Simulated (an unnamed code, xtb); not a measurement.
One start relaxed at several levels (xtb for GFN2-xTB, else the unnamed code in def2-TZVP; the unnamed code runs restricted): CH7FSi2, drawn as FC[SiH2][SiH3].

```xyz
11

C      0.4412    -1.3026     0.9538
Si    -0.6988     0.1047     0.5014
Si     0.0763     1.1338    -1.3227
F      1.7003    -0.8062     1.2316
H      0.0446    -1.8253     1.8481
H      0.5030    -2.0153     0.1058
H     -2.0434    -0.4239     0.2291
H     -0.7626     1.0620     1.6155
H      1.4219     1.6596    -1.0498
H     -0.8232     2.2408    -1.6798
H      0.1408     0.1722    -2.4331
```
Charge 0, spin multiplicity 1.

Bonds are judged by distance (1.2 times the sum of covalent radii, 1.32 for bridging hydrogen, 1.5 where pieces are held stiffly; atoms across a flat four-ring of two O, N, S or halogen bridges, and doubly bridged s-block atoms, are not joined).

| level | first stationary point | lowering from it (kcal/mol) | final structure | point group | C–F bonds (Å) | C–Si bonds (Å) | Si–Si bonds (Å) | lowest mode (cm⁻¹) | rough cost (core-s, shared machine) |
|---|---|---|---|---|---|---|---|---|---|
| GFN2-xTB | minimum | 0.0 | same bonds | C1 | 1.384 | 1.923 | 2.314 | 26 | - |
| PBE | minimum | 0.0 | same bonds | C1 | 1.411 | 1.914 | 2.350 | 58 | 300 |
| PBE0 | minimum | 0.0 | same bonds | C1 | [?] | [?] | [?] | 60 | 600 |

Estimate the withheld PBE0 entries.


- PBE0, C–F bonds (Å): 1.391
- PBE0, C–Si bonds (Å): 1.903
- PBE0, Si–Si bonds (Å): 2.342

GFN2-xTB: Another start of this set ends 51.5 kcal/mol lower at this level (F[SiH2]C[SiH3]; Cs).
PBE: Another start of this set ends 54.4 kcal/mol lower at this level (C[Si@@H](F)[SiH3]; C1).
PBE0: Another start of this set ends 56.2 kcal/mol lower at this level (F[SiH2]C[SiH3]; Cs).
